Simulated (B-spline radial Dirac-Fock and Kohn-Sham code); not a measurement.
**Auger decay of the 4s hole in Hs³⁺**

System: hassium as Hs³⁺, 1s2 2s2 2p6 3s2 3p6 3d10 4s2 4p6 4d10 4f14 5s2 5p6 5d10 5f14 6s2 6p6 6d4 7s1 (predicted ground configuration).

Input file task.json (cfg lists n, l and occupation; rrms is the nuclear radius in fm):

```json
{"items": [{
  "Z": 108,
  "q": 3,
  "cfg": [[1, 0, 2], [2, 0, 2], [2, 1, 6], [3, 0, 2], [3, 1, 6], [3, 2, 10], [4, 0, 2], [4, 1, 6], [4, 2, 10], [4, 3, 14], [5, 0, 2], [5, 1, 6], [5, 2, 10], [5, 3, 14], [6, 0, 2], [6, 1, 6], [6, 2, 4], [7, 0, 1]],
  "A": 269,
  "rrms": 5.9666,
  "do": ["binding", "quiet", "decay"],
  "holes": ["K", "L1", "L2", "L3", "M1", "M2", "M3", "M4", "M5", "N1", "N2", "N3", "N4", "N5", "N6", "N7"]
}]}
```

Command: `python xray_run.py task.json out`

Calculated with a radial finite-basis atomic code, using a relativistic independent-particle model: LDA orbitals of the hole state, radiative multipoles to third order, Auger rates from the Coulomb interaction with a continuum orbital, Dirac-Fock energies. Kinetic energies are configuration averages from the vacuum level; the two-hole energies are estimated from single-hole states.

```tsv
transition	kinetic energy (eV)	width (meV)	share (%)
N1-N2P1	–	239	1.6
N1-N3O1	95.12	692	4.7
N1-N2P2	103.7	219	1.5
N1-N2O6	125.8	1670	11.3
N1-N2O7	130.4	1790	12.2
N1-N2P3	137.7	260	1.8
N1-N3O2	198.0	915	6.2
N1-N3O3	364.2	525	3.6
N1-N4O1	456.7	357	2.4
N1-N3O4	515.8	385	2.6
N1-N3O5	540.6	476	3.2
N1-N5O1	556.8	485	3.3
N1-N5O2	659.9	181	1.2
N1-N3P1	–	147	1.0
N1-N3P2	698.4	170	1.2
N1-N3O6	720.7	190	1.3
N1-N3O7	725.5	292	2.0
N1-N6N6	815.3	188	1.3
N1-N6N7	842.1	341	2.3
N1-N7N7	872.0	305	2.1
N1-N6O1	1033.6	429	2.9
N1-N7O1	1061.8	549	3.7
N1-N6O3	1302.4	359	2.4
N1-N7O3	1330.7	337	2.3
```

A dash stands for an energy that rests on an unreliable hole state.

Coster-Kronig rates are the weakest part of this model and often come out 1.5 to 2.5 times too large. The listed channels hold 78 % of the non-radiative rate. Summed by principal shells, of 14.7 eV in all: NNO 74.2 %, NNP 12.0 %, NNN 7.9 %, NOO 4.5 %, NOP 0.9 %, NNQ 0.4 %.
